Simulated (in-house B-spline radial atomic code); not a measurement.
Ionisation energies along the 23-electron series, configuration [Ar] 3d5, as differences of self-consistent energies. NIST's values go from ground level to ground level; the uncertainty of those that are theory runs from under 0.1 % in few-electron ions to several per cent in heavy many-electron ones. Computed with a B-spline radial code for spherical atoms: non-relativistic Hartree-Fock, average of the configuration, point nuclei.

For ions that NIST doesn't list, the configuration is carried over from the isoelectronic series.

This level leaves out relativity, spin-orbit splitting included, which matters for heavy ions.

```tsv
ion	configuration after	ionisation energy (eV)	IE/(q+1)² (eV)	-ε less Coulomb ΔSCF (eV)	tabulated value (eV)	tabulated kind	computed minus tabulated (eV)
Sg83+	[Ar] 3d4	11727.8	1.6621	2.7163	11710	tabulated theory	18
Bh84+	[Ar] 3d4	11996.5	1.6604	2.717	11980	tabulated theory	16
Hs85+	[Ar] 3d4	12268.2	1.6588	2.7178	12250	tabulated theory	18
Mt86+	[Ar] 3d4	12543.0	1.6571	2.7185	12530	tabulated theory	13
Ds87+	[Ar] 3d4	12820.7	1.6556	2.7192	12810	tabulated theory	11
Rg88+	[Ar] 3d4	13101.5	1.654	2.7199	-	-	-
```

Cost: 12 timed runs behind this took 0.03 to 0.07 s of wall time each (median 0.04 s), on one thread (processor not recorded).
